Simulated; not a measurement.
Species: B2+. Configuration: 2s1 3s2 (not the ground configuration).

Calculated with a radial shooting solver on a logarithmic mesh with Libxc functionals: non-relativistic Kohn-Sham, exchange-only B88, spin-polarised, spherical densities, point nucleus; open shells are filled with parallel spins first.

Energy parts (eV):
| part | energy |
|---|---|
| total | -134.365 |
| kinetic | 134.366 |
| electron-nucleus | -293.312 |
| Hartree | 45.916 |
| exchange | -21.335 |

Orbitals (lengths in bohr, moments of r in powers of bohr; <r^-3> diverges for s and p1/2):
2s up: occ. 1; eigenvalue (eV) -59.3742; <r> 1.203
2s down: occ. 0; eigenvalue (eV) -52.5654; <r> 1.240
3s up: occ. 1; eigenvalue (eV) -17.5215; <r> 3.084
3s down: occ. 1; eigenvalue (eV) -17.0472; <r> 3.164

The highest occupied level is 3s down at -17.047 eV. The configuration is held as typed, so some empty levels lie below it. The density falls to 0.001 e/bohr^3 at r = 4.55 bohr. Spin moment in Bohr magnetons: 1. Summed over all electrons, <r^2> = 23.80 bohr^2, which gives a Langevin (diamagnetic) susceptibility term of -18.9 x 10^-6 cm^3/mol. The spin density at the nucleus is 4.948 e/bohr^3 (2s 4.939, 3s 0.009), a Fermi contact field of 259 T. The electron density at the nucleus is 6.894 e/bohr^3. Virial ratio -V/T = 1.99999.

Cost: the calculation behind this needed 0.08 s on one thread (processor not recorded).
